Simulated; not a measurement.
A nudged elastic band was laid between two geometries of C4H13AlSi (19 atoms, charge 0, multiplicity 1).

The calculation used RKS revPBE/STO-3G.

- movable images: 7
- climbing image: yes
- spring: 5.0 eV/Å²
- optimiser: quadratic models (default)
- start path: through a guess of the saddle point
- force threshold: 0.05 eV/Å
- iteration limit: 38
- end points: relaxed

Initial state:

```xyz
19
Properties=species:S:1:pos:R:3
C 0.020 0.118 -2.446
C 1.124 0.156 -1.332
Al 0.559 -0.673 0.332
C 1.274 -2.416 0.766
Si -0.943 0.373 1.755
C -1.526 2.100 1.216
H 0.366 0.605 -3.383
H -0.263 -0.924 -2.707
H -0.903 0.645 -2.126
H 1.399 1.220 -1.170
H 2.033 -0.336 -1.736
H 0.890 -2.835 1.713
H 2.378 -2.389 0.851
H 1.048 -3.154 -0.028
H -0.388 0.526 3.101
H -2.151 -0.432 1.946
H -0.681 2.805 1.113
H -2.048 2.071 0.241
H -2.229 2.534 1.951
```

Final state:

```xyz
19
Properties=species:S:1:pos:R:3
C 0.225 0.004 -2.911
C 1.281 -0.081 -1.756
Al 0.516 -0.299 0.017
C 1.012 -1.867 1.032
Si -0.939 1.293 0.867
C -1.596 0.927 2.613
H 0.709 0.150 -3.899
H -0.381 -0.923 -2.980
H -0.477 0.851 -2.760
H 1.892 0.847 -1.793
H 1.981 -0.910 -1.990
H 0.571 -1.902 2.044
H 2.110 -1.941 1.156
H 0.701 -2.795 0.514
H -2.113 1.476 0.012
H -0.318 2.617 0.928
H -2.135 -0.038 2.654
H -0.778 0.876 3.355
H -2.299 1.710 2.952
```

Q: Which bonds break or form, and what moves?

A: No bond is made or broken. The dihedral C4–Al3–Si5–H16 goes from -60 to 121°.

Q: What energy profile does the band end with?

A: The forces met the threshold. The highest image is number 3 of 0 to 8, 0.2 kcal/mol above the ends, which have the same energy within 2 meV. The top lies less than 8 meV above the higher end, about what the thresholds resolve: that end is a shoulder or a very shallow well. A vibrational analysis at the climbing image gives no mode beyond 40i cm⁻¹: the surface is too flat there to confirm a saddle point. Limits of this set-up: minimal basis.

| image | path coordinate (Å) | energy (kcal/mol) | dihedral C4–Al3–Si5–H16 (°) |
| --- | --- | --- | --- |
| 0 | 0.00 | 0.0 | -60 |
| 1 | 1.47 | 0.0 | -37 |
| 2 | 2.94 | 0.1 | -14 |
| 3 | 4.41 | 0.2 | 9 |
| 4 | 5.89 | 0.1 | 29 |
| 5 | 7.38 | 0.1 | 52 |
| 6 | 8.86 | 0.0 | 72 |
| 7 | 10.35 | 0.0 | 96 |
| 8 | 11.83 | 0.0 | 121 |

Q: What is the geometry of the highest image?

A: 
```xyz
19
Properties=species:S:1:pos:R:3:forces:R:3
C 0.276 0.479 -2.378 0.00 0.00 0.00
C 1.380 0.055 -1.348 0.00 0.00 0.00
Al 0.666 -0.617 0.330 0.00 0.00 0.00
C 0.897 -2.495 0.725 -0.01 0.00 0.00
Si -0.422 0.806 1.804 0.00 0.00 0.00
C -2.088 1.469 1.166 0.00 0.00 0.00
H 0.721 0.865 -3.320 0.00 0.00 0.00
H -0.376 -0.376 -2.654 0.00 0.00 0.00
H -0.377 1.279 -1.972 0.00 0.00 0.00
H 2.027 0.940 -1.168 0.00 0.00 0.00
H 2.029 -0.701 -1.836 0.00 0.00 0.00
H 0.441 -2.810 1.681 0.00 0.00 0.00
H 1.969 -2.767 0.775 0.00 0.00 0.00
H 0.458 -3.132 -0.067 0.00 0.00 0.00
H 0.390 1.982 2.124 0.00 0.00 0.00
H -0.698 0.181 3.098 0.00 0.00 0.00
H -1.969 2.045 0.229 0.00 0.00 0.00
H -2.805 0.652 0.961 0.00 0.00 0.00
H -2.560 2.140 1.906 0.00 0.00 0.00
```

The run took 4.2 min on 1 thread of Arm Neoverse V2, on a shared host, peak memory 0.23 GiB.
